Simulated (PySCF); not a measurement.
# Nuclear quadrupole coupling in `O=C(Cl)/C=C/[SiH3]`

Species: C₃H₅ClOSi.
Z-matrix (Å and degrees, GFN2-xTB geometry), rows numbered from 1:
```
O 
C   1  1.1891
Cl  2  1.7791  1  119.52
C   2  1.4573  1  128.67  3  -179.99
C   4  1.3353  2  120.84  1     0.18
Si  5  1.8872  4  125.12  2   179.92
H   4  1.0789  2  116.81  1  -179.88
H   5  1.0841  4  116.68  2     0.04
H   6  1.4629  5  107.29  4  -120.53
H   6  1.4626  5  107.25  4   120.46
H   6  1.4614  5  109.05  4    -0.00
```

Field gradients from the PBE0/pcSseg-1 density (PySCF, non-relativistic), principal values in atomic units, ordered |Vxx| ≤ |Vyy| ≤ |Vzz|:

```
atom      Vxx      Vyy      Vzz
  O1   0.4697   1.0802  -1.5498
 Cl3  -1.0878  -2.1212   3.2090
```

Problem. Find the asymmetry η = (Vxx − Vyy)/Vzz and the couplings χ = eQV/h (234.96 MHz × Q in barn × V in au), with Q(17O) = −0.0256 b, Q(35Cl) = −0.0817 b.

Solution. 
| atom | environment | nucleus | η | χzz (MHz) | χxx (MHz) | χyy (MHz) |
| --- | --- | --- | --- | --- | --- | --- |
| O1 | carbonyl oxygen | 17O | 0.39 | 9.32 | -2.83 | -6.50 |
| Cl3 | chlorine bonded to C | 35Cl | 0.32 | -61.60 | 20.88 | 40.72 |

Problem. What is Vzz at O1 in SI units (1 au = 9.71736 × 10²¹ V/m²)?

Solution. -1.5498 au = -15.060 × 10²¹ V/m².

Problem. What couplings would deuterons (Q(2H) = 0.00286 b) have in place of the hydrogens, at this geometry?

Solution. 
```csv
atom,bonded to,bond length (Å),Vzz (au),η,χzz (kHz)
H7,C4,1.079,0.3217,0.08,216
H8,C5,1.084,0.3157,0.01,212
H9,Si6,1.463,0.1617,0.02,109
H10,Si6,1.463,0.1619,0.02,109
H11,Si6,1.461,0.1624,0.02,109
```

One conformer (not necessarily the lowest) at the GFN2-xTB geometry, without solvent, vibrations or thermal averaging. GFN2-xTB bond lengths can be off by several hundredths of an ångström, more for odd bonds, and the gradients follow them. The small basis limits the accuracy of the gradients.

The run behind these numbers computed NMR shieldings as well. The run took about 40 s of CPU time (one thread, shared machine).
